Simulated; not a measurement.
Reaction (formal exchange of groups at a Ga–C bond): `[I][GaH][CH]1CO1` + `[SiH3]S` → `S[SiH2][GaH][I]` + `C1CO1`

Isolated molecules relaxed with PBE0-D4/def2-TZVP; ΔE leaves out vibrations. CBS: MP2 limit from def2 TZ/QZ plus the TZ coupled-cluster correction, frozen cores. DFT in def2-TZVPP. HSE06 is defined as in plane-wave codes. def2 core potentials past Kr. For Ga, I outer-core shells are correlated without core-valence functions, which leaves a few kJ/mol of doubt a bond. Scalar relativity is left out up to krypton. Each species was taken in one conformer, which may not be the lowest.

`[I][GaH][CH]1CO1`:

Cartesian coordinates in Å:
```
I -1.666 -1.776 1.848
Ga -1.480 0.364 0.583
C 0.088 0.448 -0.599
C 1.322 -0.274 -0.248
O 0.461 -0.781 -1.235
H -2.578 1.442 0.835
H 0.214 1.318 -1.244
H 2.271 0.112 -0.612
H 1.367 -0.853 0.672
```

`[SiH3]S`:

```xyz
6

Si   -0.420    0.168    0.273
S     1.651   -0.057   -0.207
H    -1.165    0.839   -0.823
H    -0.438    1.014    1.489
H    -1.061   -1.141    0.555
H     1.432   -0.824   -1.288
```

`S[SiH2][GaH][I]`:

Z-matrix (Å, degrees):
```
Si
Ga 1 2.406
S 1 2.138 2 108.2
H 1 1.490 2 109.2 3 123.1
H 1 1.486 2 112.8 3 -117.0
I 2 2.513 1 111.3 3 -35.9
H 2 1.564 1 134.6 3 144.2
H 3 1.348 1 94.0 2 37.0
```

`C1CO1`:

```xyz
7

C    -0.430   -0.583   -0.092
C     0.396    0.587    0.179
O     0.427   -0.050   -1.084
H    -0.136   -1.550    0.307
H    -1.494   -0.455   -0.279
H    -0.061    1.573    0.192
H     1.297    0.478    0.778
```

Question: Is it downhill or uphill in electronic energy at CCSD(T)/CBS, and by how much? (Estimate.)

Answer: Computed: Downhill: ΔE = -38.7 kJ/mol.

Question: What do these levels give: r2SCANh-D4, HSE06-D4, PBE-QIDH, PBE0, BHLYP, HF/def2-QZVPP? (Estimate.)

Answer: Computed: r2SCANh-D4 -44.0, HSE06-D4 -50.6, PBE-QIDH -42.0, PBE0 -48.6, BHLYP -40.3, HF/def2-QZVPP -36.0 kJ/mol.

Largest T1 diagnostic among the species: 0.012.

At CCSD(T), def2-SVP lies +4.0 kJ/mol from the extrapolated value and def2-TZVPP +3.3 kJ/mol. Leaving LDA and LC-ωPBE aside and taking each functional with its dispersion term where it has one, the values, not all of them listed here, spread over 12.9 kJ/mol, from HSE06-D4 to B2PLYP.

Wall times of runs on species here (6 to 9 atoms): HSE06-D4/def2-TZVPP single point, 1.8 s on 2 threads; LC-wPBE/def2-TZVPP single point (2 runs), 2.7 to 3.7 s each on 4 threads; r2SCANh-D4/def2-TZVPP single point (4 runs), 1.9 to 7.5 s each on 2 to 4 threads; MP2/def2-QZVPP single point (4 runs), 5.5 to 28 s each on 2 to 4 threads; PBE0-D4/def2-TZVP relaxation (4 runs), 6.5 s to 1.8 min each on 2 to 4 threads; PBE0-D4/def2-TZVP vibrational analysis (4 runs), 15 s to 3.2 min each on 2 to 4 threads. They ran on Arm Neoverse V1 or Intel Xeon 6975P-C (where recorded). Some hosts were shared, and the program was a development build.
